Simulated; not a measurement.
## Errors in the atomisation enthalpy at 298 K

10 molecules with nitrogen; the atomisation enthalpy at 298 K in kJ/mol, computed less measured. Shapes, held fixed at every level: PBE0-D4/def2-TZVP. Flexible molecules stand in one conformer, not always the lowest. Thermal terms are harmonic and unscaled (PBE0-D4/def2-TZVP); the spin-orbit lowering of the free atoms is taken from their spectra. Programs: an electronic-structure code. Measured values: Active Thermochemical Tables, CRC Handbook of Chemistry and Physics.

Levels: A = HF/def2-SVP; B = BHLYP-D4/def2-TZVPP; C = MP2/def2-SVP.

| molecule | from tabulated heats | A | B | C |
| --- | --- | --- | --- | --- |
| N2O (nitrous oxide) | 1112 | -774 | -153 | -29 |
| CHNS (SMILES N=C=S) | 1557 | -638 | -96 | -73 |
| HNO3 (peroxynitrous acid) | 1451 | -1059 | -234 | -118 |
| C2H3N (isocyanomethane) | 2397 | -731 | -102 | -98 |
| C3H4N2 (imidazole) | 3835 | -1240 | -156 | -117 |
| C2H8N2 (1,2-dimethylhydrazine) | 4030 | -1278 | -122 | -246 |
| C4H7NO (2-methyloxazoline) | 5246 | -1528 | -198 | -183 |
| C4H9NO (isobutyramide) | 5834 | -1623 | -185 | -207 |
| C5H9N (valeronitrile) | 6008 | -1581 | -177 | -186 |
| C6H8N2 (SMILES N#CCCCCC#N) | 6841 | -1954 | -256 | -180 |

(1) Which level does best on this set, which worst, and which err to one side?

Results:

(1) 
| level | kind | mean error | mean absolute error | worst case |
| --- | --- | --- | --- | --- |
| HF/def2-SVP | Hartree–Fock | -1240.6 | 1240.6 | C6H8N2 |
| BHLYP-D4/def2-TZVPP | global hybrid | -167.9 | 167.9 | C6H8N2 |
| MP2/def2-SVP | perturbation theory | -143.7 | 143.7 | C2H8N2 |

On this set MP2/def2-SVP has the smallest mean absolute error and HF/def2-SVP the largest. HF/def2-SVP is too low in 10 of 10; BHLYP-D4/def2-TZVPP is too low in 10 of 10; MP2/def2-SVP is too low in 10 of 10. The tabulated value of C2H3N is in doubt (older tables, estimates, or at odds with other calculations) and kept here. Over the 9 molecules whose values aren't doubted the mean absolute errors are A 1297.2; B 175.2; C 148.8. For HF/def2-SVP the error grows with the size of the molecule. Hartree–Fock lacks correlation and underbinds. Correlated wave functions converge slowly with the basis. The set is small.

Timing: 30 timed runs behind this (inputs of 3 to 16 atoms) took 0.4 s to 3.5 min of wall time each (median 2.8 s), on 2 to 4 threads of various AMD EPYC, Arm Neoverse and Intel Xeon processors (where recorded), plus one NVIDIA H100 GPU for 9 of the runs. Of these: BHLYP-D4/def2-TZVPP single point (10 runs), 0.4 to 4.4 s each on 2 to 4 threads, plus one NVIDIA H100 GPU for 3 of the runs; PBE0-D4/def2-TZVP vibrational analysis (10 runs), 8 s to 3.5 min each on 2 to 4 threads, plus one NVIDIA H100 GPU for 3 of the runs. The times give a sense of scale, and aren't a controlled comparison. Some hosts and some GPUs were shared, so the times are rough. The program was a development build.
